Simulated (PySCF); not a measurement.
# Correlation energy of Be (beryllium, neutral)

[He] 2s1 2p1, high-spin 3P determinant (an excited configuration). Computed with PySCF 2.14 in dyall-av3z, with the non-relativistic Hamiltonian (point nucleus). Frozen: 1s2; 2 electrons correlated; the 10 highest virtual orbitals of each spin left out.

With two correlated electrons CCSD is exact within the correlated space (frozen core and kept virtual orbitals).

```tsv
level	correlation energy (mhartree)
CCSD	-4.92
```

Diagnostics: T1 = 0.0045, D1 = 0.0071, largest double amplitude 0.026.

Task: Is a single reference adequate?

Result: Yes: T1 lies below 0.03 and no double amplitude reaches 0.07.

Cost: the PySCF run behind this took 3.1 s of wall time on one thread of Arm Neoverse V2. The host was shared, so the time is rough. Work shared with other runs, such as the integrals, isn't counted.
